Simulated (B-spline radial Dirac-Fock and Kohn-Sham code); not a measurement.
## Auger decay of the 3p1/2 hole in Ac⁺

System: actinium as Ac⁺, [Rn] 7s2.

These are calculated numbers from a radial finite-basis atomic code; the model is independent-particle rates on relativistic LDA orbitals of the hole state (multipoles up to L = 3, Coulomb Auger matrix elements, transition energies from Dirac-Fock). Kinetic energies are configuration averages from the vacuum level; the two-hole energies are estimated from single-hole states.

```csv
transition,kinetic energy (eV),width (meV),share (%)
M2-M4N2,106.5,825,5.8
M2-M5N2,256.4,920,6.5
M2-M4N3,301.1,631,4.5
M2-M3N6,363.9,485,3.4
M2-M3N7,373.7,410,2.9
M2-M4N4,551.0,282,2.0
M2-M4N5,585.7,410,2.9
M2-M4N6,916.6,2600,18.4
M2-M4N7,923.8,4080,28.8
M2-N2N5,2843.0,234,1.7
```

Coster-Kronig rates are the weakest part of this model and often come out 1.5 to 2.5 times too large. The listed channels hold 77 % of the non-radiative rate. Summed by principal shells, of 14.2 eV in all: MMN 80.0 %, MNN 9.1 %, MMO 7.3 %, MNO 2.1 %, MMP 1.0 %, MNP 0.3 %.
